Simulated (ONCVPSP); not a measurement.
**Building the ONCV potential for thorium (Th) (LDA (Perdew-Wang 92), scalar-relativistic).**

ONCVPSP 4.0.1 input, shortened (lines: element, Z, core and valence counts, functional; n l f; lmax; l rc ep ncon nbas qcut; lloc lpopt rc5 dvloc0; l nproj debl; icmod fcfact rcfact), LDA (Perdew-Wang 92), scalar-relativistic:

```
  Th 90.00   14    3  -001012      upf
    1    0    2.00
    2    0    2.00
    2    1    6.00
    3    0    2.00
    3    1    6.00
    3    2   10.00
    4    0    2.00
    4    1    6.00
    4    2   10.00
    4    3   14.00
    5    0    2.00
    5    1    6.00
    5    2   10.00
    6    0    2.00
    6    1    6.00
    6    2    2.00
    7    0    2.00
    3
    0    3.50    0.00    4    8    1.50
    1    2.00    0.00    4    7    4.90
    2    3.95    0.00    3    7    3.60
    3    3.25    0.44    3    7    3.60
    4    4    2.00    0.00
    0    1    1.10
    1    1    3.50
    2    2    1.20
    3    3    3.90
    0    0.00    0.00
```

In the f channel the program set the typed energies aside and used -0.147, 3.753, 7.653 Ha.

All-electron outer shells of the reference configuration (LDA (PZ), scalar-relativistic, ld1.x):

```
shell  level (eV)  outermost node (bohr)  outermost maximum (bohr)
   6p      -23.48                   0.92                      1.67
   7s       -4.57                   1.82                      3.49
   6d       -3.21                   1.13                      2.43
```

Does the generator finish with these settings?

Yes, a potential is produced and its reference levels are reproduced.

Estimate the cutoffs (Ha) at which the residual kinetic energy of the hardest occupied pseudo-wave falls to 1 and 0.1 mHa per electron.

12 Ha and 31 Ha.

What does a ghost test show?

Ghosts flagged at negative energy: s at -51.3 eV; GHOST(+) flagged for d at 182.4 eV. A true bound ghost makes a file unfit for plane-wave use.

Which valence shell sets the plane-wave cutoff?

6p: 12 Ha for 1 mHa per electron, against 4 Ha for 6d.

Tests: 6p6 6d2 7s1; 6p6 6d2 7s0; 6p6 6d1 7s0; 6p6 6d2.5 7s1.5. Which has the largest error in its energy relative to the reference configuration, and how large is it?

6p6 6d1 7s0, with +39 meV (all-electron minus pseudo) on +38.59 eV.

The ONCVPSP run behind this needed 4.9 s of wall time on one thread (processor not recorded).
